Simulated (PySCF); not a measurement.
**Correlation energy of Ca (calcium, neutral)**

[Ar] 4s1 4p1, high-spin 3P determinant (an excited configuration). All numbers are calculated (PySCF 2.14, scalar relativity by spin-free X2C-1e, in aug-cc-pwCVTZ-X2C (9s8p6d3f, 84 functions)). Frozen: [Ar]; 2 electrons correlated.

With two correlated electrons CCSD is exact within the correlated space (frozen core and kept virtual orbitals).

```tsv
level	correlation energy (mhartree)
CCSD	-4.00
```

Diagnostics: T1 = 0.013, D1 = 0.0237, largest double amplitude 0.055.

Cost of the coupled-cluster step: roughly 8 core-seconds, for 2 correlated electrons.
